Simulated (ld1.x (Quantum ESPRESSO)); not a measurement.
Building the ultrasoft potential for Eu (Z = 63) (BLYP, fully relativistic).

The input file (ld1.x (Quantum ESPRESSO) 7.5):

```
&input
   title='Eu', zed=63., rel=2, dft='BLYP', iswitch=3,
   config='[Xe] 4f7 5d0 6s2 6p0', rel_dist='average',
   nld=7, rlderiv=4.40, eminld=-4.0, emaxld=5.0, deld=0.02
 /
 &inputp
   pseudotype=3, tm=.true., lloc=-1, rcloc=3.75,
   nlcc=.true., new_core_ps=.true., rcore=1.60,
   which_augfun='PSQ', rmatch_augfun_nc=.true.,
   file_pseudopw='Eu.UPF', file_wfcaegen='ae.wfc', file_wfcncgen='nc.wfc', file_beta='beta', file_chi='chi', file_wfcusgen='us.wfc'
 /
8
6S  1  0   2.00   0.00  2.85  3.90  0.0
6S  1  0   0.00   0.35  2.85  3.90  0.0
5P  2  1   6.00   0.00  2.15  2.65  0.0
6P  3  1   0.00   0.00  2.15  2.65  0.0
5D  3  2   0.00   0.00  3.45  4.05  0.0
5D  3  2   0.00   1.90  3.45  4.05  0.0
4F  4  3   7.00   0.00  1.35  1.70  0.0
4F  4  3   0.00   1.50  1.35  1.70  0.0
 &test
   configts(1)='4f7 5p6 5d0 6s2 6p0'
 /
```

Command:

```bash
ld1.x < Eu.in > Eu.out
```

Resulting log (shortened: banner, matrices, multipoles, cross overlaps and the repeated all-electron block are left out):

```
[... start of the log left out ...]

       Warning: n=4, l=3 expected 0 nodes, found 1
       Setting wfc to zero for this iteration
       (This warning will only be printed once per wavefunction)

       Zero norm: self consistency problem; state:  2 (l=  3, j=3.5)

       Warning: n=2, l=1 expected 0 nodes, found 1
       Setting wfc to zero for this iteration
       (This warning will only be printed once per wavefunction)

       Zero norm: self consistency problem; state:  3 (l=  1, j=0.5)
       Zero norm: self consistency problem; state:  4 (l=  1, j=1.5)
       Zero norm: self consistency problem; state:  7 (l=  0, j=0.5)
       Zero norm: self consistency problem; state:  1 (l=  3, j=2.5)
       Zero norm: self consistency problem; state:  2 (l=  3, j=3.5)
       Zero norm: self consistency problem; state:  3 (l=  1, j=0.5)
       Zero norm: self consistency problem; state:  4 (l=  1, j=1.5)
       Zero norm: self consistency problem; state:  7 (l=  0, j=0.5)
       Zero norm: self consistency problem; state:  1 (l=  3, j=2.5)
       Zero norm: self consistency problem; state:  2 (l=  3, j=3.5)
       Zero norm: self consistency problem; state:  3 (l=  1, j=0.5)
       Zero norm: self consistency problem; state:  4 (l=  1, j=1.5)
       Zero norm: self consistency problem; state:  7 (l=  0, j=0.5)
       Zero norm: self consistency problem; state:  1 (l=  3, j=2.5)
       Zero norm: self consistency problem; state:  2 (l=  3, j=3.5)
       Zero norm: self consistency problem; state:  3 (l=  1, j=0.5)
       Zero norm: self consistency problem; state:  4 (l=  1, j=1.5)
       Zero norm: self consistency problem; state:  7 (l=  0, j=0.5)

 %%%%%%%%%%%%%%%%%%%%%%%%%%%%%%%%%%%%%%%%%%%%%%%%%%%%%%%%%%%%%%%%%%%%%%%%%%%%%%
     Error in routine run_pseudo (1):
     Errors in PS-KS equation
 %%%%%%%%%%%%%%%%%%%%%%%%%%%%%%%%%%%%%%%%%%%%%%%%%%%%%%%%%%%%%%%%%%%%%%%%%%%%%%

     stopping ...
```

The run stopped because the pseudo-atom solver did not find the valence states with the expected number of nodes, which is the usual sign of a ghost state.

The run took about 1.6 s on one core of a shared server CPU.
